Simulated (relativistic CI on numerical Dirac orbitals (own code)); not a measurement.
## What each ingredient does to the levels of Lv43+

Base calculation: Dirac-Coulomb-Breit CI, orbitals from a KLI potential per configuration, model QED (radiative potential, 1s self-energy scaled to tabulated hydrogen-like ionisation energies up to Z = 110 and extrapolated), unscaled Slater integrals.

Configuration list (outside the closed core [Kr] 4d10 4f14): 5s²5p⁶5d⁵, 5s²5p⁶5d⁴5f, 5s²5p⁵5d⁶, 5s²5p⁶5d⁴5g, 5s²5p⁶5d⁴6s, 5s²5p⁵5d⁵5f, 5s5p⁶5d⁶, 5s²5p⁶5d³5f6s, 5s²5p⁶5d⁴6p, 5s²5p⁵5d⁵5g, 5s5p⁶5d⁵5f, 5s²5p⁶5d³6s6p, 5s²5p⁶5d⁴7s, 5s²5p⁶5d³6s², 5s²5p⁶5d²5f6s², 5s²5p⁶5d²5g6s², 5s²5p⁵5d³5f6s², 5p⁶5d⁷, 5p⁵5d⁸, 5p⁵5d⁷5f. Double excitations out of closed p, d and f shells are left out; levels of such configurations are missing from the list, as are those of other unlisted configurations, and high levels can miss mixing partners. These lack a partner that the ground configuration has and come out too high: 5s²5p⁵5d⁵5g.

Variants: (1) QED terms removed; (2) one mean potential for all configurations. Shifts of the energy above 5s²5p⁶5d⁵ ²D5/2, in cm⁻¹, for the lowest level and the first level of each name with at least 55 % of one term (blank where a level changes its place among those of its configuration and J or its character, or is not in the variant):

```json
{"Level": "5s²5p⁶5d⁵ ²D5/2", "Base": "0", "Δ(1)": "0", "Δ(2)": "0"}
{"Level": "5s²5p⁶5d⁵ ²D3/2", "Base": "490749", "Δ(1)": "-653", "Δ(2)": "-36"}
{"Level": "5s²5p⁶5d⁵ ⁴G9/2", "Base": "769831", "Δ(1)": "-1271", "Δ(2)": "-104"}
{"Level": "5s²5p⁶5d⁵ ²I13/2", "Base": "781879", "Δ(1)": "-1272", "Δ(2)": "-106"}
{"Level": "5s²5p⁶5d⁵ ⁴D1/2", "Base": "783094", "Δ(1)": "-1275", "Δ(2)": "-98"}
{"Level": "5s²5p⁶5d⁵ ²G7/2", "Base": "815407", "Δ(1)": "-1273", "Δ(2)": "-96"}
{"Level": "5s²5p⁶5d⁵ ⁴F5/2", "Base": "822877", "Δ(1)": "-1278", "Δ(2)": "-92"}
{"Level": "5s²5p⁶5d⁵ ²P3/2", "Base": "908327", "Δ(1)": "-1273", "Δ(2)": "-85"}
```

At this charge energies of transitions that change n are usually good to better than 1 %, and those within a shell (Δn = 0) to a few per cent.

Ionisation energy from the two ground configurations alone: base 1648.54 eV.

LS names give the leading component of a level, which can be under half, so a name can repeat, a term be missing and a line seem to break the LS rules.

Time and hardware: 3 timed runs behind this took 12 to 13 s of wall time each, on one thread of AMD EPYC 7R43 (Zen 3). The hosts were shared with other jobs, which can slow a run.
